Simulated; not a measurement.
C2H6FGaO can be A, `[CH3][GaH][O]CF`, or B, `C[CH2][Ga]([OH])[F]`.

Isolated molecules relaxed with PBE0-D4/def2-TZVP; ΔE leaves out vibrations. CBS: MP2 limit from def2 TZ/QZ plus the TZ coupled-cluster correction, frozen cores. Functionals use def2-TZVPP. B3LYP here is the variant with VWN-RPA as its local correlation; programs differ in this. For Ga outer-core shells are correlated without core-valence functions, which leaves a few kJ/mol of doubt a bond. Scalar relativity is left out up to krypton. Each species was taken in one conformer, which may not be the lowest.

A:

```xyz
11

C    -0.656    1.097   -1.175
Ga   -1.260    0.088    0.385
O    -0.088   -1.084    1.131
C     1.223   -1.091    0.790
F     1.776    0.184    0.930
H    -0.130    0.440   -1.871
H     0.052    1.862   -0.851
H    -1.484    1.578   -1.696
H    -2.616    0.046    1.149
H     1.782   -1.747    1.467
H     1.402   -1.374   -0.257
```

B:

Z-matrix (Å, degrees):
```
C
C 1 1.524
H 1 1.093 2 111.9
H 1 1.093 2 111.2 3 119.7
H 1 1.093 2 111.9 3 -120.5
Ga 2 1.956 1 114.8 3 60.2
H 2 1.094 1 111.3 3 -178.6
H 2 1.094 1 111.3 3 -61.0
F 6 1.754 2 120.7 1 180.0
O 6 1.780 2 129.3 1 -0.0
H 10 0.959 6 114.2 2 0.0
```

Which isomer does CCSD(T)/CBS put lower? Give the gap. (Best estimate.)

The program gave: B, by 42.9 kcal/mol.

Give E(B) − E(A) in kcal/mol with PBE-D4, PBE0-D4, CCSD/def2-TZVPP, r2SCAN-D4, ωB97M-V, B3LYP-D4, HF/def2-TZVPP. (An estimate is asked.)

The program gave: PBE-D4 -38.8, PBE0-D4 -39.3, CCSD/def2-TZVPP -41.3, r2SCAN-D4 -39.7, ωB97M-V -39.1, B3LYP-D4 -38.9, HF/def2-TZVPP -38.1. None reverses the order clearly.

Largest T1 diagnostic: 0.013.

In def2-TZVPP, CCSD(T) changes the Hartree–Fock value by −3.3 kcal/mol (the triples alone add −0.1 kcal/mol) and MP2 changes it by −6.7 kcal/mol.

Wall-clock times of runs on species here (11 atoms): PBE-D4/def2-TZVPP single point (2 runs), 2.9 s each; B3LYP-D4/def2-TZVPP single point (2 runs), 6 s each; r2SCAN-D4/def2-TZVPP single point (2 runs), 6.5 s each; wB97M-V/def2-TZVPP single point (2 runs), 14 to 15 s each; PBE0-D4/def2-TZVP relaxation (2 runs), 87 s to 3 min each; CCSD(T)/def2-TZVPP single point (2 runs), 5.2 to 5.4 min each. They ran on 4 threads of Arm Neoverse V1. The hosts were shared, and the program was a development build.
